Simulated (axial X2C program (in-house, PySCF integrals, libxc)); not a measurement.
# Worked dissociation energy of NhH: MP2, without spin–orbit coupling

Computed with an axial X2C code built on PySCF integrals. Spin-free means the one-electron spin-free X2C Hamiltonian. Basis: Nh dyall-cv3z [14s16p11d8f1g], H dyall-v3z [6s2p1d] (cores contracted in-house); Gaussian nuclei, density fitting, unrestricted open shells. Masses: Nh 286 u (mass number), H 1.008 u.

Molecular state: M_S = 0, Λ = 0 (closed shell).

Correlated methods: 14 electrons correlated (number of frozen shells: Nh 6 s, 5 p, 3 d, 2 f; H none), 182 virtual spin orbitals or spinors in MP2.

```
E(Nh) (2M_S = 1, M_L = 1) : -48169.562054 hartree
E(H) (2M_S = 1, M_L = 0)  : -0.500004 hartree
E(NhH) at Re              : -48170.144205 hartree
ωe                        : 1324.4 cm⁻¹
ωexe                      : 17.6 cm⁻¹
```

Task: Work out De and D0.

Result: De = -48169.562054 + (-0.500004) − (-48170.144205) = 0.08215 hartree = 2.235 eV. The zero-point energy is ωe/2 − ωexe/4 = 658 cm⁻¹ = 0.082 eV, so D0 = 2.154 eV.

One determinant describes the state; a PBE0 search over occupations chose it and may have missed a lower one. Closed shells are restricted here (equal orbitals for both partners); the stretched side of such a curve lies too high. Dissociation energies refer to the lowest single-determinant-based atoms at the same level and basis. Spin–orbit coupling changes these values markedly for this molecule (Re by over 0.02 Å or De by over 0.25 eV), so the spin-free numbers are a model. Spin-free De lacks the spin–orbit lowering of the heavy p-block atom, a tenth of an eV or more for 4p and 5p, up to an eV for 6p and one to two eV for 7p atoms, less what an open-shell molecule gains itself.

Each atomic determinant is the lowest at this level and need not be a pure term. Totals compare only within one Hamiltonian and basis.

Run time: a run of the calculation behind this (2 atoms in its input) took 3.3 s of wall time on one thread of Intel Xeon at 2.3 GHz. The host was shared, so the time is rough.
